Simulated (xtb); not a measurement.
Species: C2H4BN, SMILES `BC#CN` (charge 0, multiplicity 1).

Give a relaxed geometry from xtb with GFN2-xTB.

Several could match; the one computed here: the end point of this relaxation (other conformers can exist; outside a Z-matrix the atoms follow the SMILES, hydrogens last).
Bond lengths (Å): B1–C2 1.474, B1–H5 1.173, B1–H6 1.173, C2–C3 1.218, C3–N4 1.322, N4–H7 1.008, N4–H8 1.008. Bond angles (°): C2–B1–H5 119.6, C2–B1–H6 119.8, H5–B1–H6 120.6, B1–C2–C3 179.7, C2–C3–N4 177.0, C3–N4–H7 118.3, C3–N4–H8 118.2, H7–N4–H8 116.4.
